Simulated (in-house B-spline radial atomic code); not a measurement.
The outermost shell (largest non-relativistic mean radius) with and without relativity; Dirac values are averaged over j. Computed with a B-spline radial code for spherical atoms: non-relativistic Hartree-Fock and Dirac-Hartree-Fock, averages of the configuration (point nuclei without relativity, finite nuclei with it).

```csv
ion,configuration,outermost shell,radius non-relativistic (bohr),radius Dirac (bohr),radius change (%),level non-relativistic (eV),level Dirac (eV),spin-orbit splitting (eV)
Si,[Ne] 3s2 3p2,3p,2.7877,2.7885,0.030232,-7.585,-7.5736,0.031218
S,[Ne] 3s2 3p4,3p,2.0693,2.069,-0.011813,-11.601,-11.586,0.092271
Ar,[Ne] 3s2 3p6,3p,1.663,1.6621,-0.049254,-16.082,-16.064,0.20594
Ge,[Ar] 3d10 4s2 4p2,4p,2.9039,2.8984,-0.18726,-7.329,-7.296,0.18095
Yb,[Xe] 4f14 6s2,?,?,?,?,?,?,?
Tl,[Xe] 4f14 5d10 6s2 6p1,?,?,?,?,?,?,?
Bi,[Xe] 4f14 5d10 6s2 6p3,6p,3.1365,3.0508,-2.7328,-7.788,-7.8082,2.1036
At,[Xe] 4f14 5d10 6s2 6p5,6p,2.7022,2.6242,-2.8849,-10.337,-10.486,3.4753
Rf,[Rn] 5f14 6d2 7s2,?,?,?,?,?,?,?
Sg,[Rn] 5f14 6d4 7s2,7s,4.1352,3.129,-24.332,-5.664,-8.6771,-
Lv,[Rn] 5f14 6d10 7s2 7p4,7p,3.1789,3.008,-5.3738,-8.434,-9.352,7.9807
```

Q: Fill in the row of Yb.

A: outermost shell: 6s; radius non-relativistic (bohr): 4.5396; radius Dirac (bohr): 4.2311; radius change (%): -6.7947; level non-relativistic (eV): -4.965; level Dirac (eV): -5.3474.

Q: Fill in the row of Tl.

A: outermost shell: 6p; radius non-relativistic (bohr): 3.9263; radius Dirac (bohr): 3.8471; radius change (%): -2.0164; level non-relativistic (eV): -5.235; level Dirac (eV): -5.1198; spin-orbit splitting (eV): 0.94725.

Q: Fill in the row of Rf.

A: outermost shell: 7s; radius non-relativistic (bohr): 4.4116; radius Dirac (bohr): 3.4545; radius change (%): -21.693; level non-relativistic (eV): -5.253; level Dirac (eV): -7.4442.

Time and hardware: 22 timed runs behind this took 0.04 to 2.9 s of wall time each (median 0.56 s), on one thread (processor not recorded).
